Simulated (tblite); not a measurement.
Compound: C₅H₉GeNO.
SMILES with atom numbers: `[CH3:1][C@@H:2]1[CH:3]=[C:4]([C:5]([NH2:6])=[O:7])[GeH2:8]1` (hydrogens: H9, H10, H11 on C1; H12 on C2; H13 on C3; H14, H15 on N6; H16, H17 on Ge8)

Computed with GFN2-xTB (tblite), gas phase: L-BFGS steps from a force-field or distance-geometry start until the largest atomic force falls under 0.01 eV/Å.

Geometry at step 17:
```
atom  x, y, z in Å
C1     -2.4268   -0.6940    0.1833
C2     -1.3330   -0.1762   -0.7701
C3      0.0408   -0.6960   -0.4402
C4      0.8401    0.3390   -0.1569
C5      2.1515    0.3842    0.4795
N6      2.8140   -0.8254    0.7077
O7      2.5737    1.4185    0.9599
Ge8    -0.5234    1.7100   -0.4728
H9     -2.9513    0.1451    0.6517
H10    -1.9993   -1.2891    1.0007
H11    -3.1349   -1.3025   -0.3854
H12    -1.5962   -0.4205   -1.7974
H13     0.3374   -1.7342   -0.3583
H14     3.0800   -1.3759   -0.1086
H15     3.5757   -0.6488    1.3577
H16    -0.3906    2.7384   -1.5974
H17    -1.0647    2.4393    0.7366
```

**Question.** Give the atomic forces at this geometry.

**Answer.** 
```tsv
atom	Fx (eV/Å)	Fy (eV/Å)	Fz (eV/Å)
C1	0.133	0.126	-0.046
C2	0.261	0.084	0.134
C3	0.118	-0.139	0.219
C4	0.232	0.082	-0.091
C5	0.160	-0.197	0.099
N6	0.046	0.391	-0.348
O7	-0.133	0.052	0.070
Ge8	-0.301	-0.084	0.014
H9	-0.020	-0.199	-0.180
H10	-0.077	0.109	-0.339
H11	0.027	0.076	0.327
H12	-0.067	0.039	-0.108
H13	-0.258	-0.057	-0.058
H14	-0.320	0.137	0.487
H15	0.139	-0.231	-0.265
H16	0.043	-0.185	0.102
H17	0.016	-0.003	-0.017
```

The largest, 0.60 eV/Å, acts on H14; the rms over all components is 0.183 eV/Å. The forces sum to zero within rounding, as they must for an isolated molecule in no field.

**Question.** Give the force on H14 in Eh/bohr and in nN.

**Answer.** 0.599 eV/Å ÷ 51.422 = 0.01164 Eh/bohr, and 0.599 eV/Å × 1.602 = 0.96 nN.

**Question.** How far is this geometry from the end of the optimisation?

**Answer.** 0.373 eV above it, and 0.455 Å rms away after alignment. The bonds farthest from their final lengths, with half the difference of the two atoms' forces along the bond (positive lengthens):

| bond | now (Å) | final (Å) | force along bond (eV/Å) |
| --- | --- | --- | --- |
| C5–N6 | 1.398 | 1.357 | -0.32 |
| C2–Ge8 | 2.074 | 2.041 | -0.19 |
| Ge8–H16 | 1.530 | 1.510 | -0.05 |
| C1–C2 | 1.541 | 1.521 | -0.02 |
| N6–H14 | 1.020 | 1.003 | -0.31 |
| N6–H15 | 1.017 | 1.006 | +0.01 |

The angle farthest from its final value is C5–N6–H15, 108.0° against 119.0°.

Of the 6 listed bonds off by 0.010 Å or more, this force points towards the final length in 5.

What follows is the cost of the whole relaxation. The run took 0.9 s wall on an Arm Neoverse V1 with one thread, on a shared host.
